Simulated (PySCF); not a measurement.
Al2Br4F2, neutral, multiplicity 1. Atoms are numbered in the order given.

```xyz
8

Al     0.0000     0.0000     1.4113
Al     0.0000     0.0000    -1.4113
F     -1.1719     0.0000     0.0000
Br     0.0000     1.9855     2.4370
Br     0.0000    -1.9855     2.4370
F      1.1719     0.0000     0.0000
Br     0.0000     1.9855    -2.4370
Br     0.0000    -1.9855    -2.4370
```

Geometry: B3LYP-D3(BJ)/def2-SVP. The isomer is the one that the SMILES or the coordinates give; other isomers of the formula were not compared.

These are ωB97X/def2-SVP (PySCF) values and carry that method's errors.

Atomic charges (e):

| atom | Mulliken | IAO |
|---|---|---|
| Al1 | ? | 1.02 |
| Al2 | ? | 1.02 |
| F3 | ? | -0.50 |
| Br4 | ? | -0.26 |
| Br5 | ? | -0.26 |
| F6 | ? | -0.50 |
| Br7 | ? | -0.26 |
| Br8 | ? | -0.26 |

### Question
What belongs in the gaps? (An estimate is asked for; the answer gives what the named calculation found.)

### Answer

- Al1, Mulliken: 0.89
- Al2, Mulliken: 0.89
- F3, Mulliken: -0.39
- Br4, Mulliken: -0.25
- Br5, Mulliken: -0.25
- F6, Mulliken: -0.39
- Br7, Mulliken: -0.25
- Br8, Mulliken: -0.25
